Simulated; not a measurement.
`C[SiH2][O][ZnH]` and `BO[SiH2]C` differ in one atom or group.

PBE0-D4/def2-TZVP geometries, multiplicity 1. Each molecule was computed in one conformer, which needn't be the lowest.

Scalar relativity is left out up to krypton.

| property | `C[SiH2][O][ZnH]` |
| --- | --- |
| size of the dipole moment (ωB97M-V/def2-TZVPP) / D | 1.22 |
| zero-point energy (PBE0-D4/def2-TZVP) / kJ/mol | 169.1 |
| HOMO–LUMO gap (PBE/def2-TZVPP) / eV | 5.38 |
| LUMO energy (PBE/def2-TZVPP) / eV | -1.21 |
| HOMO–LUMO gap (PBE0/def2-TZVPP) / eV | 7.57 |
| LUMO energy (B3LYP/def2-TZVPP) / eV | -0.70 |

Question: What does the change do to each property? (Estimate.)

Answer: Computed: 
| property | `BO[SiH2]C` | shift |
| --- | --- | --- |
| size of the dipole moment (ωB97M-V/def2-TZVPP) / D | 1.52 | 0.30 |
| zero-point energy (PBE0-D4/def2-TZVP) / kJ/mol | 209.1 | 40.0 |
| HOMO–LUMO gap (PBE/def2-TZVPP) / eV | 5.31 | -0.07 |
| LUMO energy (PBE/def2-TZVPP) / eV | -1.53 | -0.32 |
| HOMO–LUMO gap (PBE0/def2-TZVPP) / eV | 7.79 | 0.22 |
| LUMO energy (B3LYP/def2-TZVPP) / eV | -0.78 | -0.08 |

With PBE0 the HOMO falls by 0.34 eV and the LUMO falls by 0.11 eV, so the gap widens by about 0.23 eV. PBE moves the HOMO by -0.25 eV and ωB97M-V by -0.39 eV. The zero-point energy changes by 40.0 kJ/mol with +3 modes. Dipoles are sizes alone; their direction can turn.

B3LYP here is the variant with VWN-RPA as its local correlation; programs differ in this.

Wall-clock times of runs on species here (10 to 11 atoms): PBE0-D4/def2-TZVPP single point (2 runs), 1.4 to 4.6 s each on 2 threads; PBE0-D4/def2-TZVP vibrational analysis (2 runs), 63 s to 2.3 min each on 2 threads, plus one NVIDIA H100 GPU for one of the runs. They ran on AMD EPYC 7R13 or AMD EPYC 9R45. The hosts and some GPUs were shared, and the program was a development build.
